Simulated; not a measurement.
A barrier at the coupled-cluster level

Start structure (AlNH$_{4}$F$_{2}$, singlet), relaxed at PBE0-D4/def2-TZVP:

```
8
angstrom
Al 0.1458 -0.7055 -0.0451
N 1.0105 0.7675 -0.4329
F -0.7133 -1.4946 -1.2035
F 0.3636 -1.4390 1.4100
H -1.5778 0.5539 0.6379
H -1.8962 -0.1151 0.7848
H 1.0183 1.2001 -1.3412
H 1.6490 1.2329 0.1900
```

The step: AlNH₂F₂ ([NH2][Al]([F])[F]) + H₂ → AlHF₂ ([F][AlH][F]) + NH₃ (still joined by a long Al–N bond); bonds formed: Al1–H6, N2–H5; bonds broken: H5–H6; bonds weakened to dative contacts: Al1–N2. Computed with an electronic-structure code (basis: def2-TZVPP and def2-QZVPP); correlated methods freeze the cores. Extrapolation: Hartree–Fock as exp(−7.88 √X), correlation as X^−2.97. Energies below are by CCSD(T) at an estimated basis limit (MP2 extrapolated from triple and quadruple zeta, plus CCSD(T) − MP2 in triple zeta).

What are the electronic barrier and the energy of the step, from the start structure to the end structure? (To be estimated.)

By the calculation: Barrier 0.909 eV; step energy -0.683 eV (downhill); reverse barrier, their difference, 1.592 eV. Barrier and step energy count from the start structure, the reverse barrier from the end structure.

The saddle point: One imaginary mode of 1210i cm⁻¹.
```tsv
pair	start (Å)	saddle (Å)	end (Å)
Al1–H6	2.28	1.78	1.58
N2–H5	2.81	1.41	1.01
Al1–N2	1.75	1.86	2.03
H5–H6	0.76	1.01	2.96
```

Zero-point energy (harmonic, PBE0-D4): ZPE is 1.215 eV at the start and 1.249 eV at the saddle, so the barrier goes from 0.909 to 0.944 eV.

The T1 diagnostic stays at or below 0.013.

Labels in which every atom is bracketed show which atoms are joined, not bond orders.

For scale, one of the runs: CCSD(T)/def2-TZVPP, 191 basis functions, launched by `dft run in.yaml --threads 2 --pin off --events-out ev --progress --plain --max-ram 4352MiB`. Time: 77 s of wall clock on 2 CPU threads of an Intel Xeon Platinum 8488C; the host was shared. Peak host memory: 2.2 GiB.
